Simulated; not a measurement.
Sum of <r^2> over all electrons (bohr^2) across the periodic table, ions of charge +2 in their NIST ground configurations, period by period with the f blocks last; some elements are not shown. Method: scalar-relativistic Kohn-Sham, PBEsol, spin-polarised, spherical densities, finite nucleus; open shells are filled with parallel spins first (spin-orbit coupling, left out, can overturn this in heavy ions); Fermi nuclear charge, rms radius of each element as measured or else 0.836 A^(1/3) + 0.57 fm; computed with a radial shooting solver on a logarithmic mesh with Libxc functionals.

Be 0.476  B 3.39  C 4.58  N 4.98  O 5.08  F 5.04  Ne 5.03
Mg 4.80  Al 9.21  Si 11.7  P 13.9  S 14.9  Cl 15.3  Ar 15.6
K 15.5  Ca 15.3  Sc 16.3  Ti 16.6  V 16.7  Cr 16.5  Mn 16.3  Fe 16.3  Co 16.1  Ni 15.8  Cu 15.6  Zn 15.3  Ga 17.7  Ge 19.6  As 22.2  Se 23.8  Br 24.8  Kr 25.6
Rb 26.0  Sr 26.2  Zr 30.2  Nb 30.8  Mo 31.0  Tc 30.9  Ru 30.9  Rh 30.7  Pd 30.4  Ag 30.0  Cd 29.5  In 32.2  Sn 34.4  Sb 37.7  Te 40.0  I 41.5  Xe 42.7
Cs 43.5  Ba 43.9  Lu 42.5  Hf 40.1  Ta 41.1  W 41.7  Re 42.0  Os 42.3  Ir 42.4  Pt 42.4  Au 42.2  Hg 42.0  Tl 44.0  Pb 45.7  Bi 49.5  Po 52.2  At 54.1  Rn 55.8
Fr 56.9  Ra 57.7  Lr 56.7  Rf 61.1  Db 59.7  Sg 60.5  Bh 60.9  Hs 61.1
La 47.4  Ce 43.2  Pr 42.6  Nd 41.9  Pm 41.2  Sm 40.5  Eu 39.9  Gd 42.2  Tb 38.8  Dy 38.2  Ho 37.7  Er 37.1  Tm 36.6  Yb 36.1
Ac 67.6  Th 62.7  Pa 62.2  U 58.1  Np 57.4  Pu 56.6  Am 55.9  Cm 55.3  Bk 54.6  Cf 53.9  Es 53.2  Fm 52.5  Md 51.9  No 51.2

Run times: 103 timed runs behind this took 0.04 to 2.6 s of wall time each (median 0.22 s), on one thread (processor not recorded).
